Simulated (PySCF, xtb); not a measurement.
1-(chloromethyl)-1-methylcyclopropane (C5H9Cl), SMILES ClCC1(C)CC1.

GFN2-xTB run with xtb at its own geometry gives an orbital gap of 6.73 eV and a dipole moment of 2.26 D.

The structure is a stationary point at PBE0-D3(BJ)/def2-SVP. The values are those of a single conformer.

Question: What does PBE/def2-TZVP in PySCF give? (Estimate from the structure and the level; the computed values follow.)

Answer: gap 6.60 eV (levels -6.77 and -0.17 eV), dipole 1.98 D.
